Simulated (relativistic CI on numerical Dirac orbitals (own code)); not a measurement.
**Forbidden lines of Rn52+**

Method of calculation: Dirac-Coulomb-Breit CI, orbitals from a KLI potential per configuration, model QED (radiative potential, 1s self-energy scaled to tabulated hydrogen-like ionisation energies), unscaled Slater integrals (own radial code, finite nucleus).

Configuration list (outside the closed core [Ar] 3d10): 4s²4p⁴, 4s4p⁵, 4s²4p³4d, 4p⁶, 4s²4p³4f, 4s4p⁴4d, 4s4p⁴4f, 4p⁵4d, 4s²4p²4d4f, 4s4p³4d², 4p⁵4f, 4p⁴4d², 4p³4d³, 4p³4d²4f. Double excitations out of closed p, d and f shells are left out; levels of such configurations are missing from the list, as are those of other unlisted configurations, and high levels can miss mixing partners.

```tsv
λ vac (Å)	Lower	Upper	Type	A (s⁻¹)	gf	Branching (%)
23.002	4s²4p³4d ³F°4 [9]	4s4p³4d² ⁵G°6 [145]	E2	3.29e+08	3.39e-04	n/a
56.013	4s²4p³4d ³D°3 [26]	4s²4p³4d ³F°4 [74]	M1	1.65e+07	6.97e-05	8.5
56.129	4s²4p³4d ⁵D°4 [27]	4s²4p³4d ³F°4 [74]	M1	6.24e+07	2.65e-04	32.2
56.322	4s²4p⁴ ³P1 [7]	4s²4p⁴ ³P0 [23]	M1	1.84e+08	8.75e-05	44.2
57.616	4s²4p⁴ ³P2 [1]	4s²4p⁴ ¹D2 [8]	E2	6.30e+06	1.57e-05	12.2
57.616	4s²4p⁴ ³P2 [1]	4s²4p⁴ ¹D2 [8]	M1	4.34e+07	1.08e-04	83.8
58.048	4s²4p³4d ³F°4 [28]	4s²4p³4d ³F°4 [74]	M1	1.03e+07	4.68e-05	5.3
58.096	4s²4p³4d ³D°2 [3]	4s²4p³4d ³G°4 [19]	E2	1.79e+06	8.16e-06	9.5
58.690	4s²4p³4d ³G°5 [30]	4s²4p³4d ³F°4 [74]	M1	1.80e+07	8.35e-05	9.3
58.741	4s²4p³4d ³F°4 [9]	4s²4p³4d ³G°5 [30]	E2	3.64e+06	2.07e-05	18.9
58.741	4s²4p³4d ³F°4 [9]	4s²4p³4d ³G°5 [30]	M1	1.37e+07	7.80e-05	71.4
59.158	4s²4p⁴ ³P2 [1]	4s²4p⁴ ³P1 [7]	M1	7.07e+07	1.11e-04	71.1
59.399	4s²4p³4d ³F°4 [9]	4s²4p³4d ³F°4 [28]	M1	9.25e+06	4.40e-05	45.1
59.551	4s²4p³4d ³F°3 [6]	4s²4p³4d ³G°4 [19]	E2	3.82e+06	1.83e-05	20.2
59.551	4s²4p³4d ³F°3 [6]	4s²4p³4d ³G°4 [19]	M1	1.30e+07	6.24e-05	68.9
61.552	4s²4p³4d ³F°4 [9]	4s²4p³4d ⁵D°4 [27]	M1	5.31e+07	2.71e-04	68.3
62.946	4s²4p⁴ ¹S0 [2]	4s²4p⁴ ³P1 [7]	M1	2.45e+07	4.37e-05	24.7
65.257	4s²4p³4d ³D°3 [11]	4s²4p³4d ³F°4 [28]	M1	5.60e+06	3.22e-05	27.3
67.123	4s²4p³4d ¹F°3 [38]	4s²4p³4d ³F°4 [74]	M1	1.96e+07	1.19e-04	10.1
67.865	4s²4p³4d ³D°3 [11]	4s²4p³4d ⁵D°4 [27]	M1	2.24e+07	1.39e-04	28.8
```

Terms are leading LS components. Brackets give the number of a level in order of energy, since labels repeat. The list gives strong lines, with weight on those to low levels, among the lowest 200 of 2773 levels, so that lines to higher ones, which can be the strongest, are missing. Levels whose partners in the same complex of configurations lie outside the list can be far off, and so can their lines. Rates are taken at the computed energies, electric ones in the length gauge.

At this charge energies of transitions that change n are usually good to better than 1 %, and those within a shell (Δn = 0) to a few per cent.

LS names give the leading component of a level, which can be under half, so a name can repeat, a term be missing and a line seem to break the LS rules.

Run time: the calculation behind this took 3.8 s of wall time on one thread of Intel Xeon Platinum 8375C (Ice Lake). The host was shared with other jobs.
